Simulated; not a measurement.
Isolated molecules relaxed with PBE0-D4/def2-TZVP; ΔE leaves out vibrations. CCSD(T)/CBS adds triple-zeta CCSD(T) − MP2 to the extrapolated MP2 energy (def2 sets, frozen cores). This one scheme is used for every species. DFT in def2-TZVPP. One conformer a species, not always the lowest.

`NC([SiH3])N[SiH3]` + H₂O → `OC([SiH3])N[SiH3]` + NH₃  (formal hydrolysis of a C–N bond)

`NC([SiH3])N[SiH3]`:

Z-matrix (Å, degrees):
```
C
Si 1 1.912
N 1 1.442 2 114.3
N 1 1.461 2 110.9 3 -122.1
H 1 1.103 2 106.4 3 123.6
H 2 1.490 1 114.7 3 -60.9
H 2 1.489 1 105.4 3 179.9
H 2 1.488 1 109.4 3 62.9
Si 3 1.718 1 127.4 2 33.0
H 3 1.012 1 110.7 2 -171.0
H 4 1.013 1 111.5 2 -64.7
H 4 1.014 1 110.8 2 56.0
H 9 1.488 3 109.2 1 -57.4
H 9 1.485 3 106.4 1 -176.9
H 9 1.494 3 115.4 1 62.9
```

H₂O:

```xyz
3

O    -0.331   -0.203    0.028
H     0.077    0.343    0.703
H     0.254   -0.140   -0.731
```

`OC([SiH3])N[SiH3]`:

Cartesian coordinates in Å:
```
O -0.916 1.835 -0.425
C -0.349 0.540 -0.461
Si -1.764 -0.671 -0.862
N 0.314 0.202 0.771
Si 1.940 -0.358 0.874
H -0.238 2.437 -0.095
H 0.409 0.479 -1.258
H -1.167 -2.012 -1.102
H -2.544 -0.254 -2.055
H -2.653 -0.738 0.329
H -0.311 0.060 1.551
H 2.792 0.537 0.048
H 2.151 -1.750 0.381
H 2.336 -0.306 2.305
```

NH₃:

Z-matrix (Å, degrees):
```
N
H 1 1.013
H 1 1.013 2 107.1
H 1 1.013 2 107.1 3 -114.5
```

Problem. Is it downhill or uphill in electronic energy at CCSD(T)/CBS, and by how much? (An estimate is asked.)

Solution. The calculation gave: Nearly level: ΔE = -1.7 kJ/mol.

Problem. What do these levels give: PBE0-D4, ωB97X-V, PBE, r2SCAN, HF/def2-QZVPP, HF/CBS(def2)? (An estimate is asked.)

Solution. The program gave: PBE0-D4 -2.7, ωB97X-V -7.6, PBE -7.4, r2SCAN -7.5, HF/def2-QZVPP -17.0, HF/CBS(def2) -17.0 kJ/mol.

Largest T1 diagnostic among the species: 0.012.

The D4 term adds +6.4 kJ/mol with B3LYP and +3.4 kJ/mol with PBE0; it sums over pairs of atoms, weighted by their polarisabilities, and B3LYP, whose exchange is more repulsive, gets the larger term. In def2-TZVPP, CCSD(T) changes the Hartree–Fock value by +12.6 kJ/mol (the triples alone add +1.3 kJ/mol) and MP2 changes it by +15.8 kJ/mol.

B3LYP here is the variant with VWN-RPA as its local correlation; programs differ in this.

Wall times of runs on species here (3 to 15 atoms): PBE0-D4/def2-TZVPP single point (4 runs), 0.2 to 8 s each on 2 to 4 threads, plus one NVIDIA H100 GPU for one of the runs; CCSD(T)/def2-QZVPP single point (2 runs), 1.4 to 10 s each on 2 threads; wB97X-V/def2-TZVPP single point (4 runs), 0.5 to 12 s each on 2 to 4 threads, plus one NVIDIA H100 GPU for one of the runs; MP2/def2-QZVPP single point (2 runs), 9 to 37 s each on 2 to 4 threads, plus one NVIDIA H100 GPU for one of the runs. They ran on AMD EPYC 7R13 or Arm Neoverse V1 (where recorded). Some hosts and some GPUs were shared, so the times are rough. The program was a development build.
